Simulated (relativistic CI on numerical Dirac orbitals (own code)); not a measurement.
## Inner-shell lines of At⁸⁰⁺

Calculated at this level of theory: Dirac-Coulomb-Breit CI, KLI orbitals optimised for each configuration, QED by a radiative potential, unscaled Slater integrals (own radial code, finite nucleus).

Configurations in the expansion: 1s²2s²2p, 1s2s²2p², 1s2s²2p3p, 1s²2s2p², 1s2s2p³, 1s2s2p²3p. Levels of other configurations are missing.

The table holds the strongest lines. The upper levels have an inner-shell vacancy. Auger decay, open to those above the ionisation limit, is not computed, and radiative decays to configurations outside the model are missing too. Absolute energies can be off by a few tenths of a per cent, so close lines can change order. LS names give the leading component, which can be well under half, for lower levels too. Brackets number the levels in order of energy.

```csv
λ (Å),Upper,Lower,A (s⁻¹),gA (s⁻¹)
0.155436,1s2s2p³ ⁴P°5/2 [16],1s²2s2p² ²D5/2 [5],1.44e+16,8.62e+16
0.155352,1s2s2p³ ⁴P°5/2 [16],1s²2s2p² ⁴P3/2 [4],1.68e+16,1.01e+17
0.15532,1s2s2p³ ⁶S°5/2 [23],1s²2s2p² ⁴P5/2 [8],1.25e+16,7.51e+16
0.155302,1s2s2p³ ⁴D°7/2 [24],1s²2s2p² ⁴P5/2 [8],2.11e+16,1.69e+17
0.155263,1s2s2p³ ⁴P°3/2 [27],1s²2s2p² ²S1/2 [9],2.13e+16,8.50e+16
0.155262,1s2s²2p² ²D5/2 [12],1s²2s²2p ²P°3/2 [3],2.15e+16,1.29e+17
0.150106,1s2s2p³ ²P°3/2 [17],1s²2s2p² ⁴P1/2 [2],2.87e+16,1.15e+17
0.150101,1s2s2p³ ⁴D°7/2 [24],1s²2s2p² ²D5/2 [5],9.85e+15,7.88e+16
0.149935,1s2s²2p² ²P1/2 [14],1s²2s²2p ²P°1/2 [1],3.75e+16,7.50e+16
0.149905,1s2s2p³ ²D°3/2 [30],1s²2s2p² ²D3/2 [7],3.73e+16,1.49e+17
0.149866,1s2s2p³ ²D°5/2 [26],1s²2s2p² ²D5/2 [5],3.36e+16,2.01e+17
0.149856,1s2s2p³ ⁴S°3/2 [25],1s²2s2p² ⁴P3/2 [4],4.24e+16,1.70e+17
0.149823,1s2s2p³ ⁴P°3/2 [27],1s²2s2p² ²D5/2 [5],2.11e+16,8.44e+16
0.149815,1s2s²2p² ²D3/2 [15],1s²2s²2p ²P°1/2 [1],2.89e+16,1.15e+17
0.149757,1s2s2p³ ⁴P°5/2 [34],1s²2s2p² ⁴P5/2 [8],2.69e+16,1.61e+17
0.14972,1s2s2p³ ²D°5/2 [31],1s²2s2p² ²D3/2 [7],1.32e+16,7.92e+16
0.149703,1s2s2p³ ²P°1/2 [36],1s²2s2p² ²P3/2 [10],4.80e+16,9.60e+16
0.149688,1s2s²2p² ²P3/2 [21],1s²2s²2p ²P°3/2 [3],5.57e+16,2.23e+17
0.149579,1s2s2p³ ²P°3/2 [35],1s²2s2p² ⁴P5/2 [8],4.06e+16,1.62e+17
0.149512,1s2s2p³ ²P°3/2 [37],1s²2s2p² ²P3/2 [10],2.72e+16,1.09e+17
```

Cost: the calculation behind this took 0.79 s on one thread (processor not recorded).
